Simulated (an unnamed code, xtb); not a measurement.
C4H11ClSi: where a starting geometry ends

The starting geometry of this gas-phase singlet was built from a drawn formula by distance geometry and a force field; its bonds are those of `[CH2+][Si-](C)(C)(C)Cl`.

```xyz
17

C    -2.5454   -0.8341    1.1898
C     0.6639    0.7412    0.3951
C    -1.7939    1.7303    1.1610
C    -1.6529    0.0175   -1.5917
Cl   -0.3474   -1.8272    0.7673
Si   -1.2167   -0.0084    0.2302
H    -2.5315   -0.8005    2.2980
H    -3.3170   -1.2936    0.6657
H     1.3660    0.1414   -0.1590
H     0.9076    0.7880    1.4467
H     0.6789    1.7427    0.0015
H    -1.4673    1.6306    2.2348
H    -2.9190    1.7590    1.0901
H    -1.4035    2.5765    0.6649
H    -2.3884    0.7778   -1.7968
H    -0.8057    0.2257   -2.2485
H    -2.0442   -0.9647   -1.9181
```

Task: Predict what becomes of its bonds when it is optimised with r2SCAN-D4/def2-SVP.

Result: It rearranges to `C[Si](C)(C)CCl`. Contacts that open: Cl5–Si6 (2.09 → 3.05 Å). Contacts that close: C1–Cl5 (2.45 → 1.81 Å).

The energy falls by 3.99 eV over 15 steps:

```csv
step,E − E(last) (eV)
1,3.991
3,2.381
4,1.516
6,0.309
7,0.155
9,0.050
10,0.015
12,0.001
13,0.000
15,0.000
```

Final geometry (Å):

```xyz
17

C    -1.9029   -1.0634    1.1889
C     0.6361    0.5041    0.5011
C    -2.0469    1.9775    0.9747
C    -1.6530    0.2502   -1.5660
Cl   -1.1544   -2.5873    0.5483
Si   -1.2229    0.4467    0.2502
H    -1.6781   -1.0266    2.2668
H    -2.9935   -1.1731    1.0781
H     1.0975   -0.4393    0.1682
H     0.8941    0.6486    1.5632
H     1.0940    1.3282   -0.0702
H    -1.8234    2.0899    2.0484
H    -3.1429    1.9420    0.8601
H    -1.6915    2.8895    0.4665
H    -2.7444    0.2435   -1.7223
H    -1.2327    1.0710   -2.1700
H    -1.2518   -0.6993   -1.9548
```

From the same start GFN2-xTB reaches the same bonding as this run.

The end wasn't checked by frequencies. Run with the unnamed code, 72 s on 2 threads of Arm Neoverse V2 (shared host).
